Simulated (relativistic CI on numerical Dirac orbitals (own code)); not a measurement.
**Forbidden transitions in Fl⁵²⁺**

Method of calculation: Dirac-Coulomb-Breit CI, KLI orbitals optimised for each configuration, model QED (radiative potential, 1s self-energy scaled to tabulated hydrogen-like ionisation energies up to Z = 110 and extrapolated), unscaled Slater integrals (own radial code, finite nucleus).

CI space (outside the closed core [Kr]): 4d10.4f14.5s2, 4d10.4f14.5s.5p, 4d10.4f14.5s.5d, 4d10.4f14.5s.5f, 4d10.4f14.5s.5g, 4d10.4f13.5s2.5p, 4d10.4f14.5p.5d, 4d10.4f14.5s.6s, 4d10.4f13.5s2.5d, 4d10.4f14.5p.5g, 4d10.4f14.5d.5f, 4d10.4f14.5s.6p, 4d10.4f13.5s2.5f, 4d9.4f14.5s2.5p, 4d10.4f14.5s.6d, 4d10.4f13.5s2.6s, 4d10.4f14.5p2, 4d10.4f13.5p3, 4d10.4f14.5d2, 4d10.4f13.5p.5d2, 4d10.4f14.5f2, 4d10.4f13.5p.5f2, 4d10.4f14.5p.5f, 4d10.4f13.5p2.5f, 4d10.4f14.5g2, 4d10.4f13.5p.5g2, 4d10.4f14.5d.5g, 4d10.4f13.5p.5d.5g. Double excitations out of closed p, d and f shells are left out; levels of such configurations are missing from the list, as are those of other unlisted configurations, and high levels can miss mixing partners. These lack a partner that the ground configuration has and come out too high: 4d10.4f13.5s2.5d, 4d9.4f14.5s2.5p, 4d10.4f13.5s2.6s, 4d10.4f13.5s2.5f.

```tsv
λ vac (Å)	Lower	Upper	Type	A (s⁻¹)	E lower (Ry)	E upper (Ry)
14.122	4d10.4f14.5p2 3P_0 [4]	4d10.4f13.5p3 3F_2 [83]	E2	3.30e+08	17.440	81.969
14.226	4d10.4f14.5s2 1S_0 [1]	4d10.4f13.5s2.5p 3F_2 [29]	E2	2.85e+08	0.000	64.055
14.599	4d10.4f14.5p2 3P_1 [9]	4d10.4f13.5p3 3D_3 [154]	E2	7.55e+07	39.977	102.397
14.714	4d10.4f14.5p2 3P_1 [9]	4d10.4f13.5p3 1D_2 [153]	E2	2.81e+08	39.977	101.911
14.729	4d10.4f14.5p2 3P_1 [9]	4d10.4f13.5p3 1P_1 [151]	E2	3.34e+08	39.977	101.846
14.744	4d10.4f14.5p2 1D_2 [10]	4d10.4f13.5p3 1D_2 [153]	E2	6.98e+08	40.106	101.911
14.748	4d10.4f14.5p2 1D_2 [10]	4d10.4f13.5p3 1F_3 [152]	E2	1.12e+09	40.106	101.893
14.760	4d10.4f14.5p2 1D_2 [10]	4d10.4f13.5p3 1P_1 [151]	E2	3.09e+08	40.106	101.846
14.771	4d10.4f14.5p2 1D_2 [10]	4d10.4f13.5p3 3F_4 [149]	E2	1.04e+09	40.106	101.799
14.796	4d10.4f14.5p2 3P_1 [9]	4d10.4f13.5p3 3F_2 [145]	E2	7.09e+08	39.977	101.568
14.802	4d10.4f14.5p2 3P_1 [9]	4d10.4f13.5p3 3F_3 [144]	E2	1.14e+09	39.977	101.542
14.826	4d10.4f14.5p2 1D_2 [10]	4d10.4f13.5p3 3F_2 [145]	E2	7.01e+07	40.106	101.568
14.856	4d10.4f14.5p2 1D_2 [10]	4d10.4f13.5p3 3F_4 [142]	E2	1.65e+08	40.106	101.446
14.864	4d10.4f14.5p2 3P_0 [4]	4d10.4f13.5p3 3D_2 [62]	E2	1.26e+09	17.440	78.746
14.968	4d10.4f14.5s2 1S_0 [1]	4d10.4f13.5s2.5p 1D_2 [22]	E2	1.22e+09	0.000	60.881
21.639	4d10.4f14.5p2 3P_1 [9]	4d10.4f13.5p3 3F_3 [84]	E2	6.01e+07	39.977	82.090
21.701	4d10.4f14.5p2 3P_1 [9]	4d10.4f13.5p3 3F_2 [83]	E2	9.90e+07	39.977	81.969
21.705	4d10.4f14.5p2 1D_2 [10]	4d10.4f13.5p3 3F_3 [84]	E2	8.00e+07	40.106	82.090
21.826	4d10.4f14.5p2 1D_2 [10]	4d10.4f13.5p3 3G_4 [82]	E2	1.45e+08	40.106	81.857
21.864	4d10.4f14.5p2 3P_1 [9]	4d10.4f13.5p3 3D_1 [81]	E2	1.18e+08	39.977	81.656
38.775	4d10.4f13.5s2.5p 3D_3 [7]	4d10.4f13.5s2.5p 3F_4 [24]	E2	4.35e+07	37.655	61.156
38.775	4d10.4f13.5s2.5p 3D_3 [7]	4d10.4f13.5s2.5p 3F_4 [24]	M1	5.07e+07	37.655	61.156
38.798	4d10.4f13.5s2.5p 3G_3 [11]	4d10.4f13.5s2.5p 3F_3 [31]	E2	5.91e+07	40.688	64.176
38.798	4d10.4f13.5s2.5p 3G_3 [11]	4d10.4f13.5s2.5p 3F_3 [31]	M1	6.76e+07	40.688	64.176
38.858	4d10.4f13.5s2.5p 3G_4 [8]	4d10.4f13.5s2.5p 3F_4 [24]	E2	5.36e+07	37.705	61.156
38.858	4d10.4f13.5s2.5p 3G_4 [8]	4d10.4f13.5s2.5p 3F_4 [24]	M1	7.07e+07	37.705	61.156
38.999	4d10.4f13.5s2.5p 3G_3 [11]	4d10.4f13.5s2.5p 3F_2 [29]	E2	7.78e+07	40.688	64.055
39.018	4d10.4f13.5s2.5p 3D_3 [7]	4d10.4f13.5s2.5p 1F_3 [23]	M1	9.05e+07	37.655	61.010
39.062	4d10.4f13.5s2.5p 3F_2 [12]	4d10.4f13.5s2.5p 3F_3 [31]	M1	5.32e+07	40.847	64.176
39.103	4d10.4f13.5s2.5p 3G_4 [8]	4d10.4f13.5s2.5p 1F_3 [23]	E2	7.20e+07	37.705	61.010
39.199	4d10.4f13.5s2.5p 3G_3 [11]	4d10.4f13.5s2.5p 3G_4 [28]	E2	3.07e+07	40.688	63.936
39.199	4d10.4f13.5s2.5p 3G_3 [11]	4d10.4f13.5s2.5p 3G_4 [28]	M1	1.21e+08	40.688	63.936
39.234	4d10.4f13.5s2.5p 3D_3 [7]	4d10.4f13.5s2.5p 1D_2 [22]	M1	1.20e+08	37.655	60.881
39.266	4d10.4f13.5s2.5p 3F_2 [12]	4d10.4f13.5s2.5p 3F_2 [29]	M1	9.28e+07	40.847	64.055
39.319	4d10.4f13.5s2.5p 3G_4 [8]	4d10.4f13.5s2.5p 1D_2 [22]	E2	8.45e+07	37.705	60.881
39.344	4d10.4f13.5s2.5p 3D_3 [7]	4d10.4f13.5s2.5p 3G_5 [21]	E2	6.58e+07	37.655	60.816
39.362	4d10.4f14.5s.5p 3P°_0 [2]	4d10.4f14.5s.5p 3P°_2 [5]	E2	3.99e+07	7.776	30.927
39.430	4d10.4f13.5s2.5p 3G_4 [8]	4d10.4f13.5s2.5p 3G_5 [21]	E2	2.67e+07	37.705	60.816
39.430	4d10.4f13.5s2.5p 3G_4 [8]	4d10.4f13.5s2.5p 3G_5 [21]	M1	1.19e+08	37.705	60.816
39.468	4d10.4f13.5s2.5p 3F_2 [12]	4d10.4f13.5s2.5p 3G_4 [28]	E2	6.11e+07	40.847	63.936
39.540	4d10.4f13.5s2.5p 3G_3 [11]	4d10.4f13.5s2.5p 3D_1 [27]	E2	8.59e+07	40.688	63.735
39.814	4d10.4f13.5s2.5p 3F_2 [12]	4d10.4f13.5s2.5p 3D_1 [27]	M1	1.18e+08	40.847	63.735
40.062	4d10.4f13.5p3 3G_5 [61]	4d10.4f13.5p3 5F_5 [141]	M1	1.58e+08	78.680	101.426
40.432	4d10.4f14.5s.5p 3P°_1 [3]	4d10.4f14.5s.5p 3P°_2 [5]	E2	5.55e+07	8.389	30.927
40.432	4d10.4f14.5s.5p 3P°_1 [3]	4d10.4f14.5s.5p 3P°_2 [5]	M1	1.16e+08	8.389	30.927
```

Terms are leading LS components. Brackets give the number of a level in order of energy, since labels repeat. The list gives strong lines, with weight on those to low levels, among the lowest 400 of 4541 levels, so that lines to higher ones, which can be the strongest, are missing. Levels whose partners in the same complex of configurations lie outside the list can be far off, and so can their lines. Rates are taken at the computed energies, electric ones in the length gauge.

At this charge energies of transitions that change n are usually good to better than 1 %, and those within a shell (Δn = 0) to a few per cent.

(1) From the table, what is the radiative lifetime of 4d10.4f13.5s2.5p 3F_4?

## Answers

(1) The listed rates from this level add up to about 2.19e+08 s⁻¹, 100 % of its decay; with all channels τ = 4.58e-09 s.

LS names give the leading component of a level, which can be under half, so a name can repeat, a term be missing and a line seem to break the LS rules.

The calculation behind this took 7.6 s of wall time on one thread of Arm Neoverse V1. The host was shared with other jobs, which can slow a run.
